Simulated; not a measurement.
**Reading a saddle point**

A first-order saddle point of CH7AlO2, singlet, PBE0-D4/def2-TZVP, with one imaginary mode of 1170i cm⁻¹:

```json
{"atom": "Al1", "x (Å)": "-0.1998", "y (Å)": "0.0221", "z (Å)": "-0.2398"}
{"atom": "H2", "x (Å)": "0.6547", "y (Å)": "0.7927", "z (Å)": "-1.5940"}
{"atom": "C3", "x (Å)": "0.9753", "y (Å)": "-1.0161", "z (Å)": "0.9026"}
{"atom": "O4", "x (Å)": "-1.7598", "y (Å)": "-0.4552", "z (Å)": "-0.7384"}
{"atom": "H5", "x (Å)": "0.2521", "y (Å)": "1.5943", "z (Å)": "-0.9871"}
{"atom": "O6", "x (Å)": "-0.3139", "y (Å)": "1.8546", "z (Å)": "0.0531"}
{"atom": "H7", "x (Å)": "1.8914", "y (Å)": "-0.4667", "z (Å)": "1.1366"}
{"atom": "H8", "x (Å)": "0.4897", "y (Å)": "-1.2668", "z (Å)": "1.8510"}
{"atom": "H9", "x (Å)": "1.2712", "y (Å)": "-1.9584", "z (Å)": "0.4317"}
{"atom": "H10", "x (Å)": "-2.0831", "y (Å)": "-1.3527", "z (Å)": "-0.7159"}
{"atom": "H11", "x (Å)": "-1.1778", "y (Å)": "2.2522", "z (Å)": "-0.0999"}
```

Computed with an electronic-structure code (basis: def2-TZVPP and def2-QZVPP); correlated methods freeze the cores. Extrapolation: Hartree–Fock as exp(−7.88 √X), correlation as X^−2.97.

Problem. Which contacts change along the imaginary mode, and what lies on either side? (A judgement: the text doesn't fix the answer.)

Solution. Computed: The step is CH₅AlO ([CH3][AlH][OH]) + H₂O → CH₅AlO₂ ([CH3][Al]([OH])[OH]) + H₂, with the molecules in contact on both sides. Shortening one way: Al1–O6, H2–H5; lengthening the same way: Al1–H2, H5–O6.
```
  pair  one side (Å)  saddle (Å)  other side (Å)
Al1–O6          2.01        1.86            1.70
 H2–H5          2.71        1.08            0.75
Al1–H2          1.60        1.78            2.55
 H5–O6          0.96        1.21            2.89
```

Problem. Which side is lower, and how far does the saddle lie above each? (An estimate is asked for; the value comes from the calculation.)

Solution. Computed: The side with Al1–O6, H2–H5 short is lower by 0.459 eV; the saddle lies 1.175 eV above it and 0.716 eV above the other (CCSD(T) at an estimated basis limit (MP2 extrapolated from triple and quadruple zeta, plus CCSD(T) − MP2 in triple zeta); electronic energies).

The T1 diagnostic stays at or below 0.012.

The step is the kind of ligand exchange by which a precursor binds to a hydroxyl group, or is hydrolysed, in atomic layer deposition of oxides.

Labels in which every atom is bracketed show which atoms are joined, not bond orders.

For scale, one of the runs: CCSD(T)/def2-TZVPP, 233 basis functions, launched by `dft run in.yaml --threads 4 --pin off --events-out ev --progress --plain --max-ram 9574MiB`. Time: 89 s of wall clock on 4 CPU threads of an Arm Neoverse V1; the host was shared. Peak host memory: 4.2 GiB.
